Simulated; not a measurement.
`C=[CH][Ge]([F])([F])[F]` and `[OH][Ge]([F])([F])[F]` differ in one atom or group.

PBE0-D4/def2-TZVP geometries, multiplicity 1. Each molecule was computed in one conformer, which needn't be the lowest.

Scalar relativity is left out up to krypton.

| property | `C=[CH][Ge]([F])([F])[F]` |
| --- | --- |
| size of the dipole moment (PBE/def2-TZVPP) / D | 3.74 |
| LUMO energy (B3LYP/def2-TZVPP) / eV | -1.75 |
| HOMO energy (ωB97M-V/def2-TZVPP) / eV | -11.59 |
| HOMO–LUMO gap (PBE0/def2-TZVPP) / eV | 7.79 |
| size of the dipole moment (ωB97M-V/def2-TZVPP) / D | 3.89 |
| LUMO energy (PBE0/def2-TZVPP) / eV | -1.52 |

(1) What does the change do to each property? (Estimate.)

Answers

(1) The calculation gave: 
```json
{"property": "size of the dipole moment (PBE/def2-TZVPP) / D", "`[OH][Ge]([F])([F])[F]`": "2.16", "shift": "-1.58"}
{"property": "LUMO energy (B3LYP/def2-TZVPP) / eV", "`[OH][Ge]([F])([F])[F]`": "-1.68", "shift": "0.07"}
{"property": "HOMO energy (ωB97M-V/def2-TZVPP) / eV", "`[OH][Ge]([F])([F])[F]`": "-13.21", "shift": "-1.62"}
{"property": "HOMO–LUMO gap (PBE0/def2-TZVPP) / eV", "`[OH][Ge]([F])([F])[F]`": "9.45", "shift": "1.66"}
{"property": "size of the dipole moment (ωB97M-V/def2-TZVPP) / D", "`[OH][Ge]([F])([F])[F]`": "2.22", "shift": "-1.67"}
{"property": "LUMO energy (PBE0/def2-TZVPP) / eV", "`[OH][Ge]([F])([F])[F]`": "-1.25", "shift": "0.27"}
```

With PBE0 the HOMO falls by 1.39 eV and the LUMO rises by 0.27 eV, so the gap widens by about 1.66 eV. PBE moves the HOMO by -0.70 eV and ωB97M-V by -1.62 eV. The zero-point energy changes by -76.0 kJ/mol with -9 modes. Dipoles are sizes alone; their direction can turn.

B3LYP here is the variant with VWN-RPA as its local correlation; programs differ in this.

Positive LUMOs are unbound, so they and the gaps depend on the basis.

Wall times of runs on species here (6 to 9 atoms): PBE0-D4/def2-TZVPP single point (2 runs), 1.8 to 2.2 s each; B97M-V/def2-TZVPP single point (2 runs), 4.7 to 4.9 s each; wB97M-V/def2-TZVPP single point (2 runs), 6.5 to 7.5 s each; PBE0-D4/def2-TZVP relaxation (2 runs), 19 to 22 s each; PBE0-D4/def2-TZVP vibrational analysis (2 runs), 59 s to 2.1 min each. They ran on 4 threads of Arm Neoverse V1 or Intel Xeon Platinum 8488C. The hosts were shared, and the program was a development build.
